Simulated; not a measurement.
The numbers below are computed, except where a source is named.
All-electron atom: Os4+ in [Kr] 4d10 4f14 5s1 5p6 5d4 5f1 (not the ground configuration).

Code: a radial shooting solver on a logarithmic mesh with Libxc functionals. Model: Dirac Kohn-Sham, Wu-Cohen GGA, spin-unpolarised, spherical densities, point nucleus; open shells fill j = l - 1/2 first.

Energy parts (eV):
part                       energy
total                  -470013.10
kinetic                 533679.62
electron-nucleus      -1173946.33
Hartree                 179441.77
exchange-correlation     -9188.16

Orbitals (lengths in bohr, moments of r in powers of bohr; r(90%) holds 90 % of the orbital's charge):
orbital	occ.	eigenvalue (eV)	r(90%)	small-component weight
1s1/2	2	-73821.83	0.0323	8.26e-02
2s1/2	2	-12894.28	0.116	1.88e-02
2p1/2	2	-12347.58	0.102	1.89e-02
2p3/2	4	-10815.94	0.113	1.69e-02
3s1/2	2	-3043.682	0.284	6.23e-03
3p1/2	2	-2799.240	0.276	6.17e-03
3p3/2	4	-2465.229	0.297	5.61e-03
3d3/2	4	-2055.862	0.270	5.50e-03
3d5/2	6	-1983.516	0.276	5.34e-03
4s1/2	2	-686.7833	0.620	2.08e-03
4p1/2	2	-584.2262	0.634	1.98e-03
4p3/2	4	-505.7173	0.682	1.77e-03
4d3/2	4	-337.4509	0.722	1.57e-03
4d5/2	6	-322.9034	0.738	1.51e-03
4f5/2	6	-109.7010	0.891	1.13e-03
4f7/2	8	-106.8703	0.904	1.11e-03
5s1/2	1	-145.4599	1.41	5.06e-04
5p1/2	2	-113.0430	1.54	4.33e-04
5p3/2	4	-99.8756	1.67	3.77e-04
5d3/2	4	-55.1170	2.16	2.38e-04
5d5/2	0	-53.5413	2.21	2.28e-04
5f5/2	1	-20.0753	4.47	5.73e-05
5f7/2	0	-20.0019	4.49	5.69e-05
6s1/2	0	-44.1964	3.18	1.19e-04
6p1/2	0	-35.5916	3.60	9.59e-05
6p3/2	0	-33.1577	3.83	8.64e-05

The highest occupied level is 5f5/2 at -20.075 eV. The configuration is held as typed, so some empty levels lie below it. The density falls to 0.001 e/bohr^3 at r = 3.96 bohr. Summed over all electrons, <r^2> = 40.01 bohr^2, which gives a Langevin (diamagnetic) susceptibility term of -31.7 x 10^-6 cm^3/mol.

The run behind this took 0.29 s on one thread (processor not recorded).
